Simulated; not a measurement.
# Ligand exchange: HF + C4H11BO → H2O + C4H10BF

Species: HF (hydrogen fluoride), singlet; C4H11BO `CCB(O)CC`, singlet; H2O (water) `O`, singlet; C4H10BF `CCB(F)CC`, singlet. The partners trade F for OH: H–F and B–OH bonds give way to H–OH and B–F.

Shapes, held fixed at every level: PBE0-D4/def2-TZVP. Flexible molecules stand in one conformer, not always the lowest. Programs: an electronic-structure code. Electronic energies: no zero-point or thermal term.

```
                level                   kind  ΔE (kJ/mol)  less CCSD(T)/CBS estimate
        HF/def2-TZVPP           Hartree–Fock        -32.0                      -16.3
     SPW92/def2-TZVPP                    LDA        -14.1                       +1.6
   PBE0-D4/def2-TZVPP          global hybrid        -16.6                       -0.9
r2SCAN0-D4/def2-TZVPP          global hybrid        -20.6                       -4.9
    B2PLYP/def2-TZVPP          double hybrid        -20.9                       -5.2
        CCSD/def2-SVP  coupled cluster or CI        -15.5                       +0.2
      CCSD/def2-TZVPP  coupled cluster or CI        -17.4                       -1.7
 CCSD(T)/CBS estimate  coupled cluster or CI        -15.7                        0.0
```

The highest level, CCSD(T)/CBS estimate, gives ΔE = -15.7 kJ/mol; the levels span -32.0 to -14.1. The column of differences is taken from that level and isn't an error. No measured value is set beside it here. The CBS estimate extrapolates MP2 from def2-TZVPP and def2-QZVPP and adds CCSD(T) − MP2 in the triple-zeta set, cores frozen.

Time and hardware: 27 of the runs behind this (inputs of 2 to 17 atoms) took 0.15 s to 7.4 min of wall time each (median 1.2 s), on 2 to 8 threads of Intel Xeon 6975P-C or Intel Xeon at 2.8 GHz (where recorded). Of these: PBE0-D4/def2-TZVPP single point (4 runs), 0.15 to 3.3 s each; CCSD(T)/def2-TZVPP single point (4 runs), 0.25 s to 7.4 min each. This isn't a like-for-like benchmark. Some hosts were shared, and the program was a development build.
